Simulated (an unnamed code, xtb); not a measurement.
One start, two levels: Ge2H3O2, drawn as [OH][Ge@H]1[O][GeH]1.

```xyz
7

O      0.5906    -1.6017     0.2623
Ge    -0.2518     1.4640    -1.2808
O      0.1221     1.2686     0.4555
Ge    -0.6631    -0.3258     0.2618
H      1.0265    -1.5208     1.1478
H      1.0102     1.1372    -2.1193
H     -1.8344    -0.4215     1.2726
```
Charge 0, spin multiplicity 2.

With GFN2-xTB as run in xtb 6.7.1 the first stationary point (minimum) lies 37.3 kcal/mol below the start; it rearranges (lost Ge2–Ge4); point group C1.

What does PBE0/def2-TZVP, unrestricted in the unnamed code give from the same start?

A different structure: the first stationary point (minimum) lies 8.97 kcal/mol below the start; the intended bonds are there; point group C1.
Bond lengths (Å): O1–Ge4 1.764, O1–H5 0.962, Ge2–O3 1.866, Ge2–Ge4 2.403, Ge2–H6 1.578, O3–Ge4 1.796, Ge4–H7 1.532; angles (°): Ge4–O1–H5 112.1, O3–Ge2–Ge4 47.7, O3–Ge2–H6 101.6, Ge4–Ge2–H6 117.9, Ge2–O3–Ge4 82.0, O1–Ge4–Ge2 129.2, O1–Ge4–O3 112.2, O1–Ge4–H7 105.7, Ge2–Ge4–O3 50.3, Ge2–Ge4–H7 124.9, O3–Ge4–H7 117.7. GFN2-xTB: This xTB method has no spin polarisation; the multiplicity only sets the occupations.
PBE0: Another start of this set ends 20.2 kcal/mol lower at this level (bonds 2 Ge–H, 3 Ge–O, 1 H–O; C1).
PBE0: <S²> = 0.76. Bonds are judged by distance (1.2 times the sum of covalent radii, 1.32 for bridging hydrogen, 1.5 where pieces are held stiffly; atoms across a flat four-ring of two O, N, S or halogen bridges, and doubly bridged s-block atoms, are not joined).
